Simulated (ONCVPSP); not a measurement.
# Plane-wave convergence, ONCV potential for Ti (Z = 22)

ONCVPSP 4.0.1 input, shortened (lines: element, Z, core and valence counts, functional; n l f; lmax; l rc ep ncon nbas qcut; lloc lpopt rc5 dvloc0; l nproj debl; icmod fcfact rcfact), PBEsol, scalar-relativistic:

```
  Ti 22.00    3    4  -116133      upf
    1    0    2.00
    2    0    2.00
    2    1    6.00
    3    0    2.00
    3    1    6.00
    3    2    2.00
    4    0    0.50
    2
    0    1.65    0.00    5    9    6.90
    1    1.75    0.00    4    8    9.00
    2    1.20    0.00    4    7    8.70
    4    5    1.05    4.00
    0    2    1.70
    1    2    1.20
    2    2    0.80
    3    4.75    1.30
```

In the p channel the program set the typed energies aside and used -1.845, 0.250 Ha.

**Question.** For each optimised wave give the share of its norm inside rc, the residual kinetic energy above qcut (Ha) and the cutoffs (Ha) for errors of 10, 1, 0.1 and 0.01 mHa per electron.

**Answer.**

| wave | norm inside rc | residual KE | 10 mHa | 1 mHa | 0.1 mHa | 0.01 mHa |
| --- | --- | --- | --- | --- | --- | --- |
| 3s | 0.941 | 6.6e-05 | 12.9 | 18.6 | 23.0 | 74.2 |
| 4s | 0.066 | 3.7e-05 | 5.4 | 16.6 | 21.7 | 36.5 |
| 3p | 0.920 | 6.8e-09 | 15.9 | 21.3 | 26.1 | 30.1 |
| p projector 2 | 0.054 | 1.8e-09 | 11.7 | 17.2 | 22.3 | 26.7 |
| 3d | 0.442 | 5.4e-03 | 35.2 | 94.6 | 121.2 | 164.8 |
| d projector 2 | 0.116 | 2.5e-03 | 32.5 | 41.8 | 79.0 | 158.7 |

The occupied waves need 95 Ha and 121 Ha for 1 and 0.1 mHa.

The ONCVPSP run behind this took 3.8 s of wall time on one thread (processor not recorded).
